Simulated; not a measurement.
Bi III, 81 electrons, occupied as [Hg] 6p1. Calculated with a radial shooting solver on a logarithmic mesh with Libxc functionals: scalar-relativistic Kohn-Sham, BP86, spin-unpolarised, spherical densities, point nucleus.

Unscreened Slater integrals over Kohn-Sham orbitals (cm^-1).

integral    value
F0(6p,6p)   75922
F2(6p,6p)   41596
F0(6p,6s)   83615
G1(6p,6s)   51878
F0(6p,5d)   92999
F2(6p,5d)   29833
G1(6p,5d)   11454
G3(6p,5d)  9817.6
F0(6p,5p)   95611
F2(6p,5p)   22838
G0(6p,5p)  3895.0
G2(6p,5p)  5280.9
F0(6s,6s)   95599
F0(6s,5d)  112830
G2(6s,5d)   23543
F0(6s,5p)  117500
G1(6s,5p)  9227.3
F0(5d,5d)  161540
F2(5d,5d)   84622
F4(5d,5d)   56614
F0(5d,5p)  180100
F2(5d,5p)   91321
G1(5d,5p)  111560
G3(5d,5p)   69538
F0(5p,5p)  208160
F2(5p,5p)  112340

Derived for the open shells (J is the average intra-shell exchange parameter used in DFT+U). 6p: J = F2/5 = 8319 cm^-1.

The run behind this took 0.16 s of wall time on one thread (processor not recorded).
